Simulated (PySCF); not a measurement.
**From a computed spectrum to the compound**

A species of 5 atoms with charge 1 has these harmonic modes (PBE0, small Gaussian bases with core potentials, PySCF 2.14.0):

| cm⁻¹ | km/mol | symmetry |
| --- | --- | --- |
| 46 | 8.6 | a1 |
| 124 | 8.7 | b1 |
| 127 | 0.0 | a2 |
| 140 | 3.3 | b2 |
| 201 | 1.9 | a1 |
| 413 | 128.7 | b2 |
| 413 | 37.2 | a1 |
| 2269 | 342.2 | b2 |
| 2275 | 89.4 | a1 |

**Question.** Which species is it, and in which structure?

**Answer.** [Tb(CN)2]+ (singlet in the valence; each metal's 4f electrons, 8 of them, lie in its core potential, out of spins and levels):
```xyz
5

Tb    0.0000    0.0000   -0.3955
C     1.8605    0.0000    0.8872
N     2.8647    0.0000    1.4842
C    -1.8605    0.0000    0.8872
N    -2.8647    0.0000    1.4842
```
Ideal gas at 298.15 K and 1 bar: S = 377.2 J/(mol K), Cp = 85.5 J/(mol K), H − H(0 K) = 20.5 kJ/mol (rigid rotor, harmonic modes, spin degeneracy alone, that of the 4f electrons in the core included; the modes under 60 cm⁻¹ make these uncertain). An lcecp potential fixes the number of 4f electrons, so in runs with it no electron can move into or out of that shell.
 The answer isn't unique; the calculation gave this one.

Cost: the PySCF run behind this (5 atoms in its input) needed 21 s on 2 threads of AMD EPYC 9R45 (Zen 5). The host was shared with other jobs, which can slow a run.
